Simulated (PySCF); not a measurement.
Match the calculated data to a structure.

| technique | computed result |
| --- | --- |
| Polarisability | 77.3 au [B3LYP/def2-SVPD] |
| UV, first state | lowest singlet excitation: 5.04 eV (246 nm, f = 0.000) [TDDFT B3LYP/def2-SVPD] |
| UV, strongest line | among the 6 lowest singlet transitions: S5 at 5.97 eV (208 nm, f = 0.058) [TDDFT B3LYP/def2-SVPD] |
| Dipole | 4.85 D [B3LYP/def2-SVPD] |
| Rotational structure | rotational constants A, B, C: 11.664, 1.011, 0.936 GHz [PBE0-D3(BJ)/def2-SVP] |

Electronic properties: PySCF, gas phase, density fitting. Levels stand in brackets. Isolated species at its PBE0-D3(BJ)/def2-SVP geometry, gas phase.

Problem. Which candidate is it?
A. `C#CCC#CC#N`
B. `C=C=CC#CC#N`
C. `C#Cc1cccnc1`

Solution. A. It is `C#CCC#CC#N`. Numbering: `[CH:1]#[C:2][CH2:3][C:4]#[C:5][C:6]#[N:7]`. Its formula, C6H3N, gives 6 degrees of unsaturation: 0 rings and 6 π bonds in the structure found. The optimised geometry has point group Cs and is an asymmetric top.

The others, at the same levels:
- `C=C=CC#CC#N` fails: its computed lowest singlet excitation is 4.47 eV (278 nm, f = 0.000) (against 5.04 eV), strongest line among the 6 lowest singlet transitions is S3 at 4.68 eV (265 nm, f = 0.212) (against S5 at 5.97 eV) and static isotropic polarisability is 90.9 au (against 77.3 au).
- `C#Cc1cccnc1` fails: its computed lowest singlet excitation is 4.45 eV (279 nm, f = 0.001) (against 5.04 eV), static isotropic polarisability is 89.7 au (against 77.3 au) and rotational constant A is 5.871 GHz (against 11.664 GHz).

Wall-clock times with 10 to 13 atoms in the input: PBE0-D3(BJ)/def2-SVP geometry optimisation (2 runs), 20 to 26 s each; TDDFT B3LYP/def2-SVPD (3 runs), 17 s to 2.8 min each. They ran on one thread of Arm Neoverse V2 (where recorded). This isn't a like-for-like benchmark. Some hosts were shared with other jobs.
